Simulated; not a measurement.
Values are calculated unless marked as measured or tabulated.
U4+, 88 electrons, occupied as [Rn] 5f2. Code: a radial shooting solver on a logarithmic mesh with Libxc functionals. Model: scalar-relativistic Kohn-Sham, PBEsol, spin-polarised, spherical densities, point nucleus; open shells are filled with parallel spins first (spin-orbit coupling, left out, can overturn this in heavy ions).

Radial electron density D(r) = 4 pi r^2 rho(r):

```
   r/bohr * D(r) (the largest magnitude, 178, reaches the edge; | marks zero)
 0.002716 |                     *
 0.003651 |                            *
  0.00487 |                                  *
 0.006548 |                                       *
 0.008733 |                                        *
  0.01174 |                                      *
  0.01566 |                                   *
  0.02105 |                                     *
  0.02808 |                                             *
  0.03776 |                                                      *
  0.05036 |                                                     *
   0.0677 |                                            *
   0.0903 |                                              *
   0.1214 |                                                     *
   0.1632 |                                        *
   0.2177 |                                *
   0.2927 |                                      *
   0.3904 |                           *
   0.5249 |             *
      0.7 |           *
   0.9412 |      *
    1.255 |   *
    1.688 | *
    2.251 |*
    3.026 *
    4.036 *
    5.427 *
```

D(r) has 4 maxima, at r = 0.00859, 0.0422, 0.119, 0.293 bohr, and minima at 0.0172, 0.0745, 0.209 bohr, inside which lie 1.84, 10.81, 30.14 electrons.

The run behind this took 0.36 s (wall time) on one thread (processor not recorded).
